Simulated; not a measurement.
The berkelium ion Bk41+, 56 electrons, occupied as [Kr] 4d10 4f10 (the NIST ground configuration).

Method: Dirac Kohn-Sham, BLYP, spin-unpolarised, spherical densities, point nucleus; open shells are shared between the two j in proportion to 2j + 1; computed with a radial shooting solver on a logarithmic mesh with Libxc functionals.

Energy parts (hartree):
part                       energy
total                 -31281.8177
kinetic                39878.6512
electron-nucleus      -78788.1969
Hartree                 8094.7056
exchange-correlation    -466.9776

Orbitals (lengths in bohr, moments of r in powers of bohr; r(max) is where P^2 peaks; r(90%) holds 90 % of the orbital's charge):
orbital     occ.  eigenvalue (hartree)       <r^4>  r(90%)    r(max)
1s1/2          2             -4910.164   1.462e-07  0.0234  0.007332
2s1/2          2             -982.5019  0.00001927  0.0825   0.04462
2p1/2          2             -950.6968  0.00001085  0.0712   0.03135
2p3/2          4             -766.6458  0.00002254  0.0857   0.04097
3s1/2          2             -293.8630   0.0006764   0.200    0.1262
3p1/2          2             -279.5496   0.0005679   0.192    0.1165
3p3/2          4             -236.2488   0.0009595   0.219    0.1353
3d3/2          4             -214.3470   0.0005957   0.195    0.1036
3d5/2          6             -205.8263   0.0006893   0.202    0.1085
4s1/2          2             -115.4677     0.01215   0.409    0.2769
4p1/2          2             -108.9346     0.01201   0.409    0.2720
4p3/2          4             -96.53171     0.01847   0.455    0.3059
4d3/2          4             -86.40673     0.01763   0.452    0.2912
4d5/2          6             -84.07899     0.01968   0.464    0.3004
4f5/2    4.28571             -71.07788     0.01580   0.443    0.2474
4f7/2    5.71429             -70.39919     0.01657   0.448    0.2511

The highest occupied level is 4f7/2 at -1915.7 eV. Summed over all electrons, <r^2> = 3.346 bohr^2, which gives a Langevin (diamagnetic) susceptibility term of -2.65 x 10^-6 cm^3/mol. For comparison, the ionisation energy in NIST's Atomic Spectra Database is 1890 eV (theoretical). In exact Kohn-Sham theory the highest level is minus the ionisation energy, but local and semilocal functionals leave it too shallow, through self-interaction and a potential that decays too fast; potentials with the right tail come closer. The density falls to 0.001 e/bohr^3 at r = 0.96 bohr.

Beside tabulated values, note that spin-unpolarised runs miss the spin-polarisation part of the exchange energy of open shells.

The run behind this took 0.14 s of wall time on one thread (processor not recorded).
